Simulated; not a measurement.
Harmonic frequencies (cm⁻¹) at PBE0-D4/def2-TZVP from the program: 85, 133, 346, 354, 502, 565, 670, 678, 771, 844, 890, 933, 937, 2143, 2151, 2223, 2240, 2247.

(1) Which molecule is it?
A. `[F][GeH2][C](F)(F)F`
B. `F[SiH2][GeH3]`
C. `[CH3][Ge]([F])([F])[F]`
D. `[F][GeH2][SiH3]`

Results:

(1) D.

Wall times of runs on species here: PBE0-D4/def2-TZVP vibrational analysis (4 runs), 41 s to 2.3 min each. They ran on 2 to 4 threads of various AMD EPYC and Arm Neoverse processors (where recorded). Some shared hosts; development build.
